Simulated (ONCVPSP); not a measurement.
**Pseudopotential generation for La (Z = 57): ONCV, PBE, scalar-relativistic.**

ONCVPSP 4.0.1 input, shortened (lines: element, Z, core and valence counts, functional; n l f; lmax; l rc ep ncon nbas qcut; lloc lpopt rc5 dvloc0; l nproj debl; icmod fcfact rcfact), PBE, scalar-relativistic:

```
  La 57.00    9    4        4      upf
    1    0    2.00
    2    0    2.00
    2    1    6.00
    3    0    2.00
    3    1    6.00
    3    2   10.00
    4    0    2.00
    4    1    6.00
    4    2   10.00
    5    0    2.00
    5    1    6.00
    5    2    1.00
    6    0    1.00
    3
    0    2.60    0.00    5    9    5.40
    1    1.70    0.00    4    7    4.20
    2    3.95    0.00    4    9    4.00
    3    3.75    0.11    3    6    3.40
    4    4    1.35   -1.00
    0    2    3.10
    1    2    3.50
    2    2    2.70
    3    2    2.70
    0    0.00    0.00
```

In the f channel the program set the typed energies aside and used -0.374, 2.326 Ha.

All-electron outer shells of the reference configuration (PBE, scalar-relativistic, ld1.x):

```tsv
shell	level (eV)	outermost node (bohr)	outermost maximum (bohr)
5s	-44.74	0.77	1.41
5p	-28.20	0.83	1.58
5d	-8.51	0.95	2.19
6s	-8.34	1.85	3.60
```

Problem. Estimate the cutoffs (Ha) at which the residual kinetic energy of the hardest occupied pseudo-wave falls to 1 and 0.1 mHa per electron.

Solution. 37 Ha and 49 Ha.

Problem. Does the potential have ghost states?

Solution. No bound ghost flagged; GHOST(+) flagged for d at 14.3 eV, s at 27.3 eV, f at 71.2 eV, p at 178.9 eV.

Problem. Which valence shell sets the plane-wave cutoff?

Solution. 5p: 37 Ha for 1 mHa per electron, against 10 Ha for 5s.

Problem. Tests: 5s2 5p6 5d1 6s2; 5s2 5p6 5d1 6s0; 5s2 5p6 5d0 6s0; 5s2 5p6 5d1.5 6s1.5. Which has the largest error in its energy relative to the reference configuration, and how large is it?

Solution. 5s2 5p6 5d0 6s0, with +39 meV (all-electron minus pseudo) on +29.84 eV.

The ONCVPSP run behind this needed 4.7 s of wall time on one thread (processor not recorded).
